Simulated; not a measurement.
ClLi (SMILES [Li][Cl]), singlet, geometry from GFN2-xTB (such geometries of metal compounds can be far from the true shape).

The input:
Input:
```yaml
crystal:
  periodic: [false, false, false]
  atoms:
    - {symbol: Li, position_ang: [-0.00000000, -0.00000000, -1.66311369]}
    - {symbol: Cl, position_ang: [0.00000000, 0.00000000, 0.29349065]}
basis:
  gaussian:
    orbitals: cc-pVDZ
hamiltonian:
  xc: b3lyp
accuracy: high
```

**Question.** Give the total energy at the level B3LYP/cc-pVDZ.

**Answer.** -467.8179 Eh

**Question.** What is the computed number of basis functions (B3LYP/cc-pVDZ)?

**Answer.** 32
